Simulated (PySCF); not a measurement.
An unknown gives this computed stick spectrum. Method used: PySCF 2.14.0, density-fitted response routines, TDDFT B3LYP/def2-SVPD, vertical, gas phase, core orbitals frozen in the response. Geometries: PBE0-D3(BJ)/def2-SVP, one conformer each. Relativistic effects are left out although some hold elements past zinc.

```
state  ν̃ (cm⁻¹)       f  main configurations (H = HOMO, L = LUMO)
   S1      17220  0.0000                                H→L (100%)
   S2      40940   0.250                               H-1→L (92%)
   S3      41220   0.060                               H→L+1 (99%)
   S4      45370   0.011                               H→L+2 (99%)
   S5      46500  0.0002                               H-2→L (98%)
   S6      51200   0.047                               H→L+4 (97%)
   S7      51580  0.0000                               H→L+5 (99%)
   S8      51660  0.0054                               H→L+3 (94%)
   S9      53790  0.0000                               H-3→L (99%)
  S10      53860  0.0065                             H-1→L+1 (99%)
```

Triplets computed (Tamm–Dancoff): 1.73, 2.72, 5.01, 5.10 eV.

Problem. Which structure fits? All have the formula C3H6Se.
A. `C=C[Se]C`
B. `C1C[Se]C1`
C. `CC(C)=[Se]`

Solution. C. Its S1, at 2.14 eV, is the lowest among the candidates; the nearest of the others has S1 at 3.76 eV. S1 is HOMO→LUMO (100%). Löwdin shares by element: HOMO selenium 79%, carbon 11% or more; LUMO carbon 49%, selenium 41%. At the same level the other candidates give, for their lowest levels:
- `C1C[Se]C1`: 3.76 eV (f 0.000); 5.18 eV (f 0.020); 5.39 eV (f 0.029); 5.85 eV (f 0.040); 6.15 eV (f 0.039); T1 3.32 eV; HOMO -5.85, LUMO -0.83 eV
- `C=C[Se]C`: 4.60 eV (f 0.000); 5.29 eV (f 0.216); 5.43 eV (f 0.021); 5.61 eV (f 0.002); 6.22 eV (f 0.010); T1 3.78 eV; HOMO -5.87, LUMO -0.21 eV

Run times: 3 timed runs behind this (TDDFT B3LYP/def2-SVPD; inputs of 10 atoms) needed 25 to 41 s of wall time each, on one thread of Arm Neoverse V2 (where recorded). Some hosts were shared, so the times are rough.
